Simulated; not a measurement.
The francium ion Fr2+, 85 electrons, occupied as [Hg] 6p5 (the NIST ground configuration).

Calculated with a radial shooting solver on a logarithmic mesh with Libxc functionals: scalar-relativistic Kohn-Sham, r2SCAN, spin-unpolarised, spherical densities, finite nucleus; meta-GGA in the generalised Kohn-Sham scheme; Fermi nuclear charge, rms radius 5.6951 fm; hard spherical wall at 1.5 bohr.

Energy parts (eV):
part                       energy
total                  -657936.42
kinetic                 766370.89
electron-nucleus      -1672579.99
Hartree                 260201.21
exchange-correlation    -11928.52

Orbitals (lengths in bohr, moments of r in powers of bohr):
\begin{tabular}{lrrr}
orbital & occ. & eigenvalue (eV) & <r^4> \\ \hline
1s & 2 & -101254.3 & 2.627e-07 \\
2s & 2 & -18426.31 & 0.00003696 \\
2p & 6 & -15553.06 & 0.00003203 \\
3s & 2 & -4449.005 & 0.001313 \\
3p & 6 & -3636.477 & 0.001514 \\
3d & 10 & -2866.106 & 0.001169 \\
4s & 2 & -984.3047 & 0.02805 \\
4p & 6 & -718.9060 & 0.03867 \\
4d & 10 & -429.1679 & 0.05184 \\
4f & 14 & -115.1190 & 0.07598 \\
5s & 2 & -121.8180 & 0.5272 \\
5p & 6 & -44.0741 & 0.6938 \\
5d & 10 & 52.1749 & 0.8766 \\
5f & 0 & 162.3060 & 1.031 \\
6s & 2 & 193.0451 & 1.283 \\
6p & 5 & 266.8024 & 1.264 \\
6d & 0 & 362.5130 & 1.205 \\
7s & 0 & 667.0248 & 1.241 \\
\end{tabular}

The highest occupied level is 6p at 266.80 eV. The configuration is held as typed, so some empty levels lie below it. The pressure on the wall is 228000 GPa.

Cost: the run behind this took 0.13 s of wall time on one thread (processor not recorded).
